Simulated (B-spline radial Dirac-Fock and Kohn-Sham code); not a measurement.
Method: multi-electron Dirac-Fock with separately optimised hole states, Breit and Lamb-shift corrections added in first order. Computed with a radial atomic solver. Correlation energy is missing from these numbers.

Question: Identify the element and charge state from the binding energies below (tabulated ground configuration; the least bound level is included).

```
level  binding energy (eV)
    K              30170.5
   L1               5417.1
   L2               5108.6
   L3               4879.3
   M1               1729.2
   M2               1604.1
 M4,5               1352.2
```

Answer: Sn²⁵⁺: Z = 50 with 25 electrons, [Ar] 3d7. The hydrogen-like estimate √(E/Ry) = 47.1 for the K level lies 2.9 below Z (screening lowers it, relativity raises it); the outermost level, at 1352.2 eV, fixes the charge.

Question: An atom or ion in its tabulated ground configuration has these computed binding energies (the last is its least bound level). Which is it?

```
level  binding energy (eV)
   L2               5066.8
   L3               4918.1
   M1               2128.4
```

Answer: Rh³⁴⁺: Z = 45 with 11 electrons, [Ne] 3s1.

Question: Identify the element and charge state from the binding energies below (tabulated ground configuration; the least bound level is included).

```
level  binding energy (eV)
   1s             110616.9
2p1/2              20650.3
   3s               6116.6
3p1/2               5765.3
3p3/2               4977.3
4d3/2               1594.1
   4f               1218.1
```

Answer: Th³¹⁺: Z = 90 with 59 electrons, [Kr] 4d10 4f13. The hydrogen-like estimate √(E/Ry) = 90.2 for the K level lies 0.2 above Z (screening lowers it, relativity raises it); the outermost level, at 1218.1 eV, fixes the charge.

Question: An atom or ion in its tabulated ground configuration has these computed binding energies (the last is its least bound level). Which is it?

```
level  binding energy (eV)
    K               4795.5
   L1                781.5
   L2                689.2
   L3                684.5
```

Answer: Sc¹¹⁺: Z = 21 with 10 electrons, [He] 2s2 2p6. The hydrogen-like estimate √(E/Ry) = 18.8 for the K level lies 2.2 below Z; the outermost level, at 684.5 eV, fixes the charge.
